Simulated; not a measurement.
All-electron atom: Md XCVII in [He] 2s2 2p1. All-electron calculation, Dirac Kohn-Sham, LB94 model potential, spin-unpolarised, spherical densities, finite nucleus; open shells fill j = l - 1/2 first; Fermi nuclear charge, rms radius 5.89 fm (estimated from 0.836 A^(1/3) + 0.57 fm). Program: a radial shooting solver on a logarithmic mesh with Libxc functionals.

Radial electron density D(r) = 4 pi r^2 rho(r):

r (bohr),D(r) (e/bohr)
0.001417,54.35
0.001759,68.05
0.002165,83.09
0.002666,99.43
0.003283,116.1
0.004074,132.1
0.005016,144.1
0.006176,150.3
0.007604,148.4
0.009437,137.0
0.01162,118.1
0.01431,95.76
0.01761,76.00
0.02186,64.13
0.02691,62.19
0.03314,64.46
0.0408,62.40
0.05063,50.16
0.06234,31.63
0.07676,14.68
0.0945,4.696
0.1173,0.8898
0.1444,0.1019
0.1778,0.005924
0.2189,0.0001497

D(r) has 2 maxima, at r = 0.00658, 0.0350 bohr, and minima at 0.0254 bohr, inside which lie 2.44 electrons.

The run behind this needed 0.04 s of wall time on one thread (processor not recorded).
